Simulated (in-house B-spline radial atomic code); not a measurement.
Cm VII (Cm6+): [Rn] 5f3 8p1 (an excited or competing configuration)

Level of theory: Dirac-Hartree-Fock, average of configuration, Fermi nucleus of rms radius 5.81532 fm; calculated with an all-electron radial atomic-structure program (B-spline basis).

Screening seen three ways: the hydrogenic charge with the same mean radius, Z_r = [3n² - l(l+1)]/(2<r>), the one with the same energy, Z_e = n√(-2ε), and Slater's rules. Values are occupation-weighted means over j. An effective charge above Z reflects the relativistic contraction of the inner shells.

| shell | electrons | ε (eV) | <r> (bohr) | Z_r | Z_e | Slater |
| --- | --- | --- | --- | --- | --- | --- |
| 1s | 2 | -129300 | 0.01281 | 117.12 | 97.48 | 95.70 |
| 2s | 2 | -24825 | 0.05288 | 113.46 | 85.43 | 91.85 |
| 2p | 6 | -20789 | 0.04978 | 100.45 | 78.18 | 91.85 |
| 3s | 2 | -6517.1 | 0.1378 | 97.94 | 65.66 | 84.75 |
| 3p | 6 | -5375.5 | 0.1421 | 87.98 | 59.63 | 84.75 |
| 3d | 10 | -4252.1 | 0.1313 | 79.99 | 53.04 | 74.85 |
| 4s | 2 | -1823.6 | 0.2984 | 80.43 | 46.31 | 68.25 |
| 4p | 6 | -1440 | 0.3202 | 71.82 | 41.15 | 68.25 |
| 4d | 10 | -1016.7 | 0.334 | 62.87 | 34.58 | 56.85 |
| 4f | 14 | -603.78 | 0.3272 | 55.01 | 26.65 | 45.45 |
| 5s | 2 | -504.26 | 0.6152 | 60.96 | 30.44 | 38.35 |
| 5p | 6 | -377.76 | 0.6849 | 53.29 | 26.35 | 38.35 |
| 5d | 10 | -229.33 | 0.7937 | 43.47 | 20.53 | 24.85 |
| 6s | 2 | -149.92 | 1.28 | 42.17 | 19.92 | 15.70 |
| 6p | 6 | -110.7 | 1.477 | 35.88 | 17.11 | 15.70 |
| 5f | 3 | -101.6 | 1.034 | 30.46 | 13.66 | 17.30 |
| 8p | 1 | -29.122 | 4.873 | 19.49 | 11.70 | 7.00 |

The least bound orbital is 8p3/2 at -28.52 eV, and it is also the most diffuse (<r> = 4.974 bohr).

Spin-orbit splittings of the orbital energies (j = l + 1/2 above j = l - 1/2 when positive): 2p 4744 eV, 3p 1116 eV, 3d 219.1 eV, 4p 301 eV, 4d 54.87 eV, 4f 14.61 eV, 5p 75.36 eV, 5d 11.75 eV, 6p 16.99 eV, 5f 1.702 eV, 8p 1.809 eV.

For the 1s electron the small component carries 14.1 % of the norm, the zero-frequency Breit interaction raises the level by 594 eV, self-energy by 417.3 eV, and vacuum polarisation lowers it by 111 eV.

The density falls to 0.001 bohr⁻³ at 5.193 bohr; Σ<r²> = 63.722 bohr² gives, by the non-relativistic formula and without the paramagnetism of open shells, a Langevin diamagnetic susceptibility of -50.47×10⁻⁶ cm³/mol.

The run behind this took 1.9 s of wall time on one thread (processor not recorded).
